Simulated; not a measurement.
Values are calculated unless marked as measured or tabulated.
All-electron atom: Ds I in [Rn] 5f14 6d8.5 7s1 7p0.5 (fractional occupations, a model configuration). Level of theory: scalar-relativistic Kohn-Sham, SCAN, spin-polarised, spherical densities, finite nucleus; open shells are filled with parallel spins first (spin-orbit coupling, left out, can overturn this in heavy ions); meta-GGA in the generalised Kohn-Sham scheme; Fermi nuclear charge, rms radius 6.05 fm (estimated from 0.836 A^(1/3) + 0.57 fm) (a radial shooting solver on a logarithmic mesh with Libxc functionals).

Normalised radial functions P(r) = r R(r), r in bohr:

r	5f down	6p up	7p up
0.001045	0.0000	0.0057	0.0014
0.001236	0.0000	0.0074	0.0018
0.00145	0.0000	0.0094	0.0022
0.001715	0.0000	0.0121	0.0029
0.002013	0.0000	0.0154	0.0037
0.002381	0.0000	0.0197	0.0047
0.002794	0.0000	0.0249	0.0059
0.003305	0.0000	0.0318	0.0076
0.00391	0.0000	0.0404	0.0096
0.004588	0.0000	0.0504	0.0120
0.005428	0.0001	0.0633	0.0150
0.00637	0.0001	0.0780	0.0185
0.007535	0.0002	0.0961	0.0228
0.008913	0.0003	0.1169	0.0278
0.01046	0.0006	0.1389	0.0330
0.01237	0.0011	0.1632	0.0388
0.01452	0.0019	0.1858	0.0441
0.01718	0.0034	0.2062	0.0490
0.02032	0.0060	0.2192	0.0521
0.02384	0.0101	0.2198	0.0522
0.02821	0.0174	0.2023	0.0480
0.0331	0.0286	0.1633	0.0388
0.03916	0.0472	0.0958	0.0227
0.04595	0.0746	0.0075	0.0017
0.05436	0.1173	-0.1013	-0.0242
0.0643	0.1784	-0.2074	-0.0493
0.07546	0.2569	-0.2800	-0.0665
0.08926	0.3605	-0.2949	-0.0699
0.1047	0.4739	-0.2284	-0.0540
0.1239	0.5948	-0.0722	-0.0167
0.1466	0.6922	0.1380	0.0333
0.172	0.7306	0.3212	0.0766
0.2035	0.6775	0.4099	0.0970
0.2388	0.5133	0.3339	0.0780
0.2825	0.2162	0.0843	0.0176
0.3315	-0.1614	-0.2384	-0.0592
0.3921	-0.5897	-0.5141	-0.1229
0.4638	-0.9684	-0.5784	-0.1336
0.5443	-1.2076	-0.3835	-0.0809
0.6439	-1.2865	0.0333	0.0235
0.7556	-1.2086	0.5013	0.1333
0.8939	-1.0124	0.8960	0.2112
1.057	-0.7620	1.0792	0.2167
1.241	-0.5276	1.0450	0.1485
1.468	-0.3237	0.8529	0.0171
1.723	-0.1833	0.6094	-0.1366
2.038	-0.0912	0.3709	-0.2957
2.41	-0.0403	0.1942	-0.4265
2.829	-0.0161	0.0901	-0.5090
3.346	-0.0052	0.0346	-0.5359
3.927	-0.0015	0.0120	-0.5060
4.645	-0.0003	0.0031	-0.4416
5.451	-0.0001	0.0007	-0.3629
6.448	0.0000	0.0001	-0.2736
7.628	0.0000	0.0000	-0.1889
8.951	0.0000	0.0000	-0.1209
10.59	0.0000	0.0000	-0.0677
12.43	0.0000	0.0000	-0.0346
14.7	0.0000	0.0000	-0.0148

5f down: eigenvalue -57.785 eV, 1 radial node at r = 0.311 bohr, <r> = 0.750 bohr, 90 % of the charge inside 1.14 bohr. 6p up: eigenvalue -54.805 eV, 4 radial nodes at r = 0.0465, 0.132, 0.295, 0.636 bohr, <r> = 1.23 bohr, 90 % of the charge inside 1.76 bohr. 7p up: eigenvalue -1.875 eV, 5 radial nodes at r = 0.0465, 0.131, 0.293, 0.622, 1.50 bohr, <r> = 4.29 bohr, 90 % of the charge inside 6.65 bohr.

Empty levels of this run are not shown, since the potential may be unsettled where no density lies.

The calculation behind this took 0.45 s (wall time) on one thread (processor not recorded).
